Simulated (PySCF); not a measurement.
Ga(H)(Cl)2(NH3) (Cl2GaH4N), SMILES N.[Cl][GaH][Cl] (of its parts, which are bonded in the computed structure), neutral, multiplicity 1. Coordinates come from a PBE-D3(BJ)/def2-SVP optimisation. The structure was generated by enumeration; whether it is a known compound was not checked.

Calculation: PBE-D3(BJ)/def2-SVP in PySCF.

Harmonic wavenumbers (cm⁻¹): 118, 122, 126, 144, 350, 378, 391, 509, 565, 639, 645, 1133, 1550, 1572, 1957, 3363, 3491, 3512. Rotational constants (GHz): 3.539, 1.788, 1.478; symmetry number 1.

Task: Work out the zero-point energy and the ideal-gas rigid-rotor harmonic-oscillator thermochemistry at 298.15 K and 1 atm.

Result: ZPE = ½ Σ hcν = ½ × 20565 cm⁻¹ = 123.00 kJ/mol. H − E(el) = 144.60 kJ/mol. Entropy in J/(mol K): translation 171.94, rotation 116.87, vibration 71.78, total 360.58. G − E(el) = 37.09 kJ/mol. Cp = 103.95 J/(mol K). Modes under 150 cm⁻¹ make the vibrational entropy uncertain.
